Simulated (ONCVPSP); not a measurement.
# An odd input for ONCVPSP 4.0.1 (indium (In))

Command:

```bash
oncvpsp.x < In.dat > In.out
```

Input:

```
# ATOM AND REFERENCE CONFIGURATION
# atsym  z   nc   nv     iexc    psfile
  In 49.00    8    3  -109134      upf
#
#   n    l    f
    1    0    2.00
    2    0    2.00
    2    1    6.00
    3    0    2.00
    3    1    6.00
    3    2   10.00
    4    0    2.00
    4    1    6.00
    4    2   10.00
    5    0    2.00
    5    1    1.00
#
# PSEUDOPOTENTIAL AND OPTIMIZATION
# lmax
    2
#
#   l,   rc,      ep,       ncon, nbas, qcut
    0    2.20    0.00    4    5    2.60
    1    2.55    0.00    3    6    3.10
    2    1.70    0.00    4    8    8.40
#
# LOCAL POTENTIAL
# lloc, lpopt,  rc(5),   dvloc0
    4    5    1.20    0.00
#
# VANDERBILT-KLEINMAN-BYLANDER PROJECTORs
# l, nproj, debl
    0    2    1.00
    1    2    2.60
    2    3    3.40
#
# MODEL CORE CHARGE
# icmod, fcfact, rcfact
    0    0.00    0.00
#
# LOG DERIVATIVE ANALYSIS
# epsh1, epsh2, depsh
   -2.00    5.00    0.02
#
# OUTPUT GRID
# rlmax, drl
    6.00    0.01
#
# TEST CONFIGURATIONS
# ncnf
    4
# nvcnf
#   n    l    f
    3
    4    2   10.00
    5    0    2.00
    5    1    0.00
#
    3
    4    2   10.00
    5    0    1.00
    5    1    0.00
#
    3
    4    2   10.00
    5    0    0.00
    5    1    0.00
#
    3
    4    2    9.00
    5    0    0.00
    5    1    0.00
#
```

This is an input that runs to its end, with one change: nbas of l = 0 set to 5. The unchanged file is no sound one. Note: ghosts flagged at negative energy: s at -109.0 eV; GHOST(+) flagged for p at 30.6 eV. A true bound ghost makes a file unfit for plane-wave use.

Question: How does the run end?

Answer: The program refuses the input: "test_data: must have ncon+3 <= nbas <= ncon+5, l= 0".

```
ONCVPSP  (Optimized Norm-Conservinng Vanderbilt PSeudopotential)
scalar-relativistic version 4.0.1

test_data: must have ncon+3 <= nbas <= ncon+5, l=   0
 for nproj=2
ERROR: test_data found   1 ERROR; stopping
```
